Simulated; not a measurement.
Geometry optimisation, RKS PBE0/def2-SVP.

The input (input.yaml):

```yaml
crystal:
  periodic: [false, false, false]
  atoms:
    - { symbol: Al, position_ang: [-0.94622, 1.51332, -0.58276] }
    - { symbol: B, position_ang: [0.23392, -0.15889, -0.22766] }
    - { symbol: C, position_ang: [0.69993, -1.32215, 0.66882] }
    - { symbol: O, position_ang: [1.22897, -0.9417, -0.61847] }
    - { symbol: H, position_ang: [-1.05104, 2.28509, -1.93743] }
    - { symbol: H, position_ang: [-1.8091, 2.11358, 0.57013] }
    - { symbol: H, position_ang: [0.22596, -2.29624, 0.65666] }
    - { symbol: H, position_ang: [1.41759, -1.19301, 1.47072] }
basis:
  gaussian: { orbitals: def2-SVP }
hamiltonian:
  xc: pbe0
relax:
  f_tol: 0.02
  max_steps: 50
```

Launched with:

```bash
$ dft run input.yaml --threads 1 --pin off --max-ram 2048MiB --backend cpu --events-out ev --progress --plain --runs-dir out
```

**Question.** Where does it end, and by what steps?

**Answer.** The run converged. After 12 steps the energy has fallen by 0.176 eV; H5 moved furthest, 0.97 Å.

```tsv
step	energy less start (eV)	largest force component (eV/Å)	accepted
0	0.0000	1.028	yes
1	-0.0686	0.435	yes
2	-0.0823	0.106	yes
3	-0.0910	0.540	yes
4	-0.1064	0.465	yes
5	-0.1064	0.597	no
6	-0.1265	0.235	yes
7	-0.1411	0.160	yes
8	-0.1559	0.234	yes
9	-0.1584	0.546	yes
10	-0.1731	0.279	yes
11	-0.1762	0.045	yes
12	-0.1763	0.004	yes
```

```xyz
8
Properties=species:S:1:pos:R:3
Al -0.966 1.558 -0.556
B 0.285 -0.056 -0.029
C 0.662 -1.428 0.555
O 1.558 -0.463 -0.091
H -1.707 1.574 -1.965
H -1.235 2.738 0.479
H 0.536 -2.356 -0.015
H 0.867 -1.568 1.623
```

Time of the run: 79 s on 1 thread of Intel(R) Xeon(R) Platinum 8259CL CPU @ 2.50GHz (Skylake/Cascade Lake), with other jobs on the host, peak memory 0.16 GiB.
